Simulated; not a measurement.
Reactions of GeH6SSi (`S[SiH2][GeH3]`).

Isolated molecules relaxed with PBE0-D4/def2-TZVP; ΔE leaves out vibrations. CCSD(T)/CBS adds triple-zeta CCSD(T) − MP2 to the extrapolated MP2 energy (def2 sets, frozen cores). This one scheme is used for every species. Double bonds are as drawn, so ΔE can hold a change between cis and trans. DFT in def2-TZVPP. def2 core potentials past Kr. For Br, Ge, Se, Te outer-core shells are correlated without core-valence functions, which leaves a few kJ/mol of doubt a bond. Scalar relativity is left out up to krypton. One conformer a species, not always the lowest.

| reaction | ωB97X-V (kJ/mol) |
| --- | --- |
| `S[SiH2][GeH3]` + `BO` → `BO[SiH2][GeH3]` + H₂S | -21 |
| `S[SiH2][GeH3]` + `O[SiH](F)F` → `F[SiH](F)O[SiH2]S` + GeH₄ | -97 |
| `S[SiH2][GeH3]` + `O[SiH2][SiH3]` → `[SiH3][SiH2]O[SiH2]S` + GeH₄ | -105 |
| `S[SiH2][GeH3]` + `CCBr` → `[GeH3][CH2]CBr` + `[SiH3]S` | 36 |
| `S[SiH2][GeH3]` + `S[S][GeH3]` → `[GeH3][S][GeH3]` + `S[SiH2]S` | -132 |
| `S[SiH2][GeH3]` + `C[SeH]` → `C[Se][SiH2]S` + GeH₄ | -53 |
| `S[SiH2][GeH3]` + H–F → `F[SiH2][GeH3]` + H₂S | -69 |
| `S[SiH2][GeH3]` + `CCl` → `ClC[SiH2][GeH3]` + H₂S | 64 |
| `S[SiH2][GeH3]` + H₂Te → `[GeH3][TeH]` + `[SiH3]S` | -45 |
| `S[SiH2][GeH3]` + `N/C(Cl)=[CH]/[AlH2]` → `N/C(Cl)=[CH]/[GeH3]` + `[AlH2][SiH2]S` | 49 |

(1) Give the CCSD(T)/CBS values in the same order. (Best estimate.)

Largest T1 diagnostic: 0.014, for `BO`.

Results:

(1) The calculation gave: -21, -96, -103, 34, -134, -55, -62, 64, -47, 48 kJ/mol.

Wall-clock times of runs on species here (2 to 13 atoms): PBE0-D4/def2-TZVPP single point (26 runs), 0.15 to 11 s each; PBE0-D4/def2-TZVP vibrational analysis (18 runs), 1.2 s to 4.4 min each. They ran on 2 to 4 threads of various AMD EPYC, Arm Neoverse and Intel Xeon processors (where recorded). Some hosts were shared with other jobs. The program was a development build.
